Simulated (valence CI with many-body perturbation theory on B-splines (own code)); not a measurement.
Rg80+: calculated level list

Level of theory: valence CI with perturbative core correlation (CI+MBPT): three valence electrons over a frozen Dirac-Fock core [Ar] 3d10, radial functions for each j: 11 s, 11 p, 9 d, 7 f, 5 g, 2 h, 1 i, with the one-electron correlation potential Σ1, the two-electron term Σ2, the three-electron term Σ3, Breit, model QED; selected CI, second order for the rest (own B-spline code, finite nucleus).

The last digits are not significant, and no measured levels were compared; by estimate large intervals hold to a few tenths of a per cent, small ones and those within an open d or f shell to about a per cent. The start configuration was taken from a lighter ion of the sequence.

Levels 1 to 45 of 69, with energies above the lowest level, (4s^2 4p1/2) J=1/2. "Leading %" is the weight of the configuration and term that name the level; weights of strongly mixed levels are sums over their largest components and can fall short. In the jj column 3d3/2^4 stands for four electrons in 3d with j = 3/2. Lifetimes count E1, E2, E3, M1 and M2 decay at the calculated energies, and are blank where another channel may lead or the interval is too uncertain; long ones can be off by a factor of two.

```tsv
No.	Configuration	Term	J	E (Ry)	Leading %	Lifetime	g	Leading jj
1	4s2 4p	2P°	1/2	0.00	100		0.644	4s^2 4p1/2 (100 %)
2	4s 4p2	4P	1/2	15.29	47	8.35 ps	2.020	4s 4p1/2^2 (100 %)
3	4s2 4p	2P°	3/2	67.20	100	102 ps	1.319	4s^2 4p3/2 (100 %)
4	4s 4p2	4P	3/2	80.54	87	2.59 ps	1.608	4s 4p1/2 4p3/2 (100 %)
5	4s 4p2	2D	5/2	81.72	65	19.0 ps	1.322	4s 4p1/2 4p3/2 (99 %)
6	4s 4p2	2D	3/2	83.14	54	53.8 fs	1.017	4s 4p1/2 4p3/2 (95 %)
7	4s 4p2	2P	1/2	83.37	68	31.2 fs	1.305	4s 4p1/2 4p3/2 (100 %)
8	4s2 4d	2D	3/2	89.58	95	24.6 fs	0.795	4s^2 4d3/2 (95 %)
9	4p3	2P°	3/2	98.37	46	78.3 fs	1.304	4p1/2^2 4p3/2 (94 %)
10	4s2 4d	2D	5/2	101.50	99	446 fs	1.188	4s^2 4d5/2 (99 %)
11	4s 4p 4d	4F°	3/2	101.77	75	751 fs	0.515	4s 4p1/2 4d3/2 (98 %)
12	4s 4p 4d	4F°	5/2	102.94	38	7.25 ps	1.005	4s 4p1/2 4d3/2 (100 %)
13	4s 4p 4d	4D°	1/2	104.63	52	26.9 fs	0.424	4s 4p1/2 4d3/2 (100 %)
14	4s 4p 4d	2P°	3/2	105.00	32	21.6 fs	1.227	4s 4p1/2 4d3/2 (96 %)
15	4s 4p 4d	4P°	5/2	114.97	38	462 fs	1.349	4s 4p1/2 4d5/2 (100 %)
16	4s 4p 4d	2F°	7/2	115.94	41	524 fs	1.226	4s 4p1/2 4d5/2 (99 %)
17	4s 4p 4d	2F°	5/2	116.67	50	476 fs	1.033	4s 4p1/2 4d5/2 (99 %)
18	4s 4p 4d	2P°	3/2	116.85	40	307 fs	1.120	4s 4p1/2 4d5/2 (98 %)
19	4p2 4d	2D	3/2	119.21	43	2.39 ps	0.781	4p1/2^2 4d3/2 (99 %)
20	4s2 4f	2F°	5/2	123.76	99	707 fs	0.845	4s^2 4f5/2 (99 %)
21	4s2 4f	2F°	7/2	127.73	99	1.32 ps	1.132	4s^2 4f7/2 (99 %)
22	4p2 4d	2D	5/2	132.25	36	472 fs	1.184	4p1/2^2 4d5/2 (97 %)
23	4s 4p 4f	4G	5/2	137.04	67	622 fs	0.695	4s 4p1/2 4f5/2 (99 %)
24	4s 4p 4f	4G	7/2	138.06	36	675 fs	0.986	4s 4p1/2 4f5/2 (99 %)
25	4s 4p 4f	2D	5/2	138.66	30	660 fs	1.058	4s 4p1/2 4f5/2 (99 %)
26	4s 4p 4f	4F	3/2	138.71	47	544 fs	0.650	4s 4p1/2 4f5/2 (99 %)
27	4s 4p 4f	4D	7/2	141.26	39	1.44 ps	1.220	4s 4p1/2 4f7/2 (100 %)
28	4s 4p 4f	2G	9/2	142.29	42	1.55 ps	1.174	4s 4p1/2 4f7/2 (100 %)
29	4s 4p 4f	2G	7/2	142.60	44	1.33 ps	1.048	4s 4p1/2 4f7/2 (99 %)
30	4s 4p 4f	2D	5/2	142.81	42	1.04 ps	1.067	4s 4p1/2 4f7/2 (97 %)
31	4s 4p2	4P	5/2	148.37	65	126 fs	1.444	4s 4p3/2^2 (100 %)
32	4s 4p2	2S	1/2	150.51	67	43.5 fs	1.961	4s 4p3/2^2 (100 %)
33	4s 4p2	2P	3/2	150.88	57	21.1 fs	1.187	4s 4p3/2^2 (100 %)
34	4p2 4f	2F°	5/2	154.27	42	524 fs	0.843	4p1/2^2 4f5/2 (99 %)
35	4p2 4f	2F°	7/2	158.52	38	1.08 ps	1.131	4p1/2^2 4f7/2 (100 %)
36	4p3	4S°	3/2	164.92	54	23.4 fs	1.447	4p1/2 4p3/2^2 (98 %)
37	4p3	2D°	5/2	165.10	92	34.1 fs	1.180	4p1/2 4p3/2^2 (92 %)
38	4p3	2P°	1/2	166.16	95	28.7 fs	0.652	4p1/2 4p3/2^2 (95 %)
39	4s 4p 4d	4D°	3/2	170.11	45	32.7 fs	1.261	4s 4p3/2 4d3/2 (100 %)
40	4s 4p 4d	4P°	1/2	170.15	82	37.0 fs	2.185	4s 4p3/2 4d3/2 (99 %)
41	4s 4p 4d	4D°	5/2	170.22	42	27.8 fs	1.213	4s 4p3/2 4d3/2 (95 %)
42	4s 4p 4d	2F°	7/2	170.72	46	36.6 fs	1.201	4s 4p3/2 4d3/2 (99 %)
43	4s 4p 4d	2D°	3/2	172.29	59	16.8 fs	0.982	4s 4p3/2 4d3/2 (97 %)
44	4s 4p 4d	2F°	5/2	172.74	63	14.9 fs	0.954	4s 4p3/2 4d3/2 (97 %)
45	4s 4p 4d	2P°	1/2	172.98	69	14.6 fs	0.581	4s 4p3/2 4d3/2 (96 %)
```

The ionisation energy to 4s2 1S_0 of the next ion comes out as 7556.9 eV. All 69 levels together are meant to be complete up to 199.99 Ry.

The run behind this took 2 min on one thread of Arm Neoverse V1. The host was shared with other jobs.
